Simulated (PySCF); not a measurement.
Species: C6H10OSi.
Structure used (GFN2-xTB), in Å, numbered top down from 1:
```xyz
18
C6H10OSi angstrom
C     -2.606   -0.598   -0.981
C     -2.060   -0.145    0.373
C     -0.629    0.265    0.265
C     -0.136    1.511    0.003
O      1.204    1.501   -0.045
C      1.614    0.228    0.184
Si     3.457   -0.092    0.218
C      0.515   -0.565    0.375
H     -2.541    0.212   -1.704
H     -3.647   -0.900   -0.890
H     -2.031   -1.441   -1.359
H     -2.146   -0.964    1.091
H     -2.652    0.696    0.739
H     -0.629    2.450   -0.155
H      3.645   -1.519    0.483
H      4.066    0.711    1.280
H      4.044    0.276   -1.072
H      0.524   -1.618    0.576
```

A PySCF run (density fitting, gas phase, GFN2-xTB geometry) gave HOMO -7.77 eV, LUMO 0.88 eV, dipole 1.31 D.

**Question.** Which of these levels was it?
A. CAM-B3LYP/def2-SVPD
B. PBE0/pcSseg-1
C. wB97X-D/pcSseg-1

**Answer.** A. It is CAM-B3LYP/def2-SVPD. All candidates on this geometry:

| level and settings | kind | basis functions | SCF cycles | E (Eh) | HOMO (eV) | LUMO (eV) | dipole (D) |
| --- | --- | --- | --- | --- | --- | --- | --- |
| PBE0/pcSseg-1 | global hybrid | 193 | 14 | -598.8144 | -6.52 | -0.11 | 1.26 |
| CAM-B3LYP/def2-SVPD | range-separated hybrid | 247 | 13 | -598.8888 | -7.77 | 0.88 | 1.31 |
| wB97X-D/pcSseg-1 | range-separated hybrid | 193 | 13 | -599.1919 | -8.30 | 1.64 | 1.25 |

The nearest other candidate, by the summed differences of HOMO and LUMO, is wB97X-D/pcSseg-1: its HOMO differs by -0.53 eV and its LUMO by +0.76 eV. wB97X-D ran without the empirical dispersion term, which would shift the total energy alone. Cycle counts include a coarse-grid stage where the run had one.

Wall times with 18 atoms in the input: PBE0/pcSseg-1 NMR shielding, 30 s on one thread of Arm Neoverse V2; wB97X-D/pcSseg-1 NMR shielding, 60 s on one thread of Arm Neoverse N1; TDDFT CAM-B3LYP/def2-SVPD, 79 s on one thread of Arm Neoverse V2. Each time covers all that its run computed. The hosts were shared with other jobs.
